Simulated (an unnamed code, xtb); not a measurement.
Stretching the Ge1–H2 bond in ClGeH (SMILES [Cl][GeH]) (multiplicity 1 held, fragments rigid). Energies count from the point at 1.606 Å.
Geometry at that point (charge 0, multiplicity 1):
```xyz
3

Ge     0.529    -0.162     0.505
H      1.620    -0.383    -0.652
Cl    -1.090     0.328    -0.912
```

```
level                                   energy at R = 5.138 Å (kcal/mol)  cost
--------------------------------------  --------------------------------  ----
GFN2-xTB                                                           86.97     -
R-HF/def2-SVP                                                     145.02     -
U-HF/def2-SVP                                                      49.79     -
R-MP2/def2-SVP                                                     92.71     -
R-SCS-MP2/def2-SVP                                                 83.67     -
U-SCS-MP2/def2-SVP                                                 65.55     -
R-CCSD/def2-SVP                                                    75.44     -
U-CCSD/def2-SVP                                                    66.49     -
R-CCSD(T)/def2-SVP                                                 53.89     -
U-CCSD(T)/def2-SVP                                                 66.68     -
R-CCSDT/def2-SVP                                                   67.25     -
CASSCF(2,2)/def2-SVP                                               61.61     -
FIC-NEVPT4(SD) on CASSCF(2,2)/def2-SVP                             65.62    ×1
FIC-MRCISD+Q on CASSCF(2,2)/def2-SVP                               66.70    ×1
```

The rows run from 49.79 (U-HF/def2-SVP) to 145.02 kcal/mol (R-HF/def2-SVP). In def2-SVP the value moves R-HF 145.02, R-MP2 92.71, R-CCSD 75.44, R-CCSD(T) 53.89, a shift of -91.12 from R-HF to R-CCSD(T). At this length R-CCSD ends too high and R-CCSD(T) falls too low, against 66.68 for U-CCSD(T) and 66.70 for FIC-MRCISD+Q: both values are failures of these methods on a closed-shell reference, not the bond's true energy.

Restricted levels (R-, RO-) in cc, def2 and unpolarised 6-31G sets keep to the state of the molecule at rest. U- levels take the lowest unrestricted solution at each point, which mixes spins at long bonds. Active spaces are followed from a long bond inwards. Curves can end on different states.

Frozen-core correlation. Filled d and f shells under p-block atoms count as core.

Doubts at one or more of the structures used: a restricted determinant that unrestricted orbitals would lower (R-HF/def2-SVP, R-MP2/def2-SVP, R-SCS-MP2/def2-SVP, R-CCSD/def2-SVP, R-CCSD(T)/def2-SVP, R-CCSDT/def2-SVP); a spin-contaminated determinant (U-HF/def2-SVP, U-SCS-MP2/def2-SVP, U-CCSD/def2-SVP, U-CCSD(T)/def2-SVP); other coupled-cluster roots lie near (R-CCSD/def2-SVP, R-CCSD(T)/def2-SVP, R-CCSDT/def2-SVP); T1 above 0.05 (R-CCSD/def2-SVP, R-CCSD(T)/def2-SVP, R-CCSDT/def2-SVP).

The values were computed with the unnamed code with Gaussian orbitals; xtb for the GFN methods.  The GFN methods have no spin term and hold the electronic entropy of 300 K.

Costs are rough ratios of core time to FIC-NEVPT4(SD) on CASSCF(2,2)/def2-SVP (about 3 s over the structures, on one shared machine); a dash marks a level with no comparable run of its own.
